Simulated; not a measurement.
Values are calculated unless marked as measured or tabulated.
Isoelectronic series with 8 electrons, all held in the configuration [He] 2s2 2p4, which need not be the ground one along the series. Level of theory: Dirac Kohn-Sham, LDA (Slater exchange, Perdew-Wang correlation), spin-unpolarised, spherical densities, point nucleus; open shells fill j = l - 1/2 first (a radial shooting solver on a logarithmic mesh with Libxc functionals). Total energies (hartree) and mean radii <r> (bohr) (* marks an orbital that is empty in some or all of the ions):

ion,E (hartree),3p1/2*,3s1/2*,2p3/2,2p1/2,2s1/2,1s1/2
Hg72+,-11799.9795,0.1499,0.1612,0.06354,0.05538,0.06763,0.01657
Tl73+,-12136.9154,0.1474,0.1586,0.06267,0.05438,0.06649,0.01629
Pb74+,-12480.2882,0.1450,0.1561,0.06182,0.05341,0.06537,0.01603
Bi75+,-12830.2243,0.1427,0.1536,0.06099,0.05246,0.06428,0.01577
Po76+,-13186.8556,0.1404,0.1512,0.06018,0.05153,0.06321,0.01551
At77+,-13550.3208,0.1381,0.1488,0.05939,0.05061,0.06215,0.01526
Rn78+,-13920.7649,0.1359,0.1465,0.05862,0.04971,0.06112,0.01501
Fr79+,-14298.3403,0.1338,0.1442,0.05786,0.04883,0.06011,0.01477
Ra80+,-14683.2073,0.1316,0.1420,0.05713,0.04797,0.05912,0.01453
Ac81+,-15075.5342,0.1296,0.1398,0.05641,0.04712,0.05815,0.01430
Th82+,-15475.4980,0.1275,0.1376,0.05570,0.04628,0.05719,0.01407
Pa83+,-15883.2855,0.1255,0.1355,0.05502,0.04546,0.05625,0.01385
Np85+,-16723.1296,0.1216,0.1314,0.05368,0.04385,0.05441,0.01340
Pu86+,-17155.6136,0.1197,0.1294,0.05304,0.04307,0.05352,0.01319
Am87+,-17596.7778,0.1179,0.1275,0.05241,0.04230,0.05264,0.01297
Cm88+,-18046.8683,0.1160,0.1255,0.05179,0.04154,0.05177,0.01276
Bk89+,-18506.1463,0.1142,0.1237,0.05118,0.04079,0.05092,0.01256

Estimate the row of U84+.

Answer. E (hartree) -16299.0934; 3p1/2* 0.1235; 3s1/2* 0.1335; 2p3/2 0.05434; 2p1/2 0.04465; 2s1/2 0.05532; 1s1/2 0.01362.

Time and hardware: 18 timed runs behind this needed 0.04 s of wall time each, on one thread (processor not recorded).
